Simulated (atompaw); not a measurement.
**LDA (PW92) PAW (atompaw) dataset for ruthenium (Ru), scalar-relativistic all-electron reference.**

Input for atompaw 4.2.0.5:

```
Ru 44
LDA-PW scalarrelativistic loggrid 1500 logderivrange -8 5 326
5 5 4 0 0 0
5 1 0
4 2 6
0 0 0
c
c
c
v
v
c
c
v
v
c
v
2
2.10 1.65 1.40 1.70
n
n
y
4.25
n
custom polynom gramschmidtortho besselshape
3 0 troulliermartins
1.20
0.40
1.35
2.10
2.10
2.10
PWSCFOUT
UPFDX 0.0125d0 UPFXMIN -7.d0 UPFZMESH 44.d0
END
```

Command:

```bash
atompaw < Ru.input > Ru.log
```

Output (summary file):

```
[... start of the log left out ...]
   Valence                  :     -421.81876039223221

 PAW parameters:
       lmax =            2
         rc =    2.1057794459541301
        irc =         1078
   rc_shape =    1.6542142823989918
    rc_vloc =    1.4043051334561634
    rc_core =    1.7122468616551869
   Vloc: Norm-conserving Troullier-Martins with l= 3;e=   0.0000E+00
   Projector type: polynomial pseudization + Gram-Schmidt ortho.
   Bessel compensation charge shape zeroed at   1.6542E+00

 Number of basis functions     6
 No.   n  nodes  l      Energy         Cp coeff         Occ
  1    4    3    0   -0.5858301E+01  0.1000000E+01  0.2000000E+01
  2    5    4    0   -0.3985547E+00  0.1663954E+01  0.2000000E+01
  3    4    2    1   -0.3649345E+01  0.1000000E+01  0.6000000E+01
  4    5    3    1   -0.1094960E+00  0.8280428E+00  0.0000000E+00
  5    4    1    2   -0.5749867E+00  0.1000000E+01  0.6000000E+01
  6  999    2    2    0.4250000E+01 -0.9294907E+02  0.0000000E+00

 Eigenvalues of overlap operator (in the basis of projectors):
    1       -6.45879584E+03
    2        1.73172185E-01
    3        6.18939898E-01
    4        2.15666225E+00
    5        2.56107268E+03
    6        5.79680786E+05

The overlap operator has at least one negative eigenvalue!
It might be not positive definite...
Program is stopping.
This probably means that your projectors are too similar
or that your PAW basis is incomplete.
Advice: try to change your input parameters (f.i. : reference energies).
```

The run stopped because the overlap operator built from these waves and projectors is not positive definite.

The run took about 2.8 s on one core of a shared server CPU.
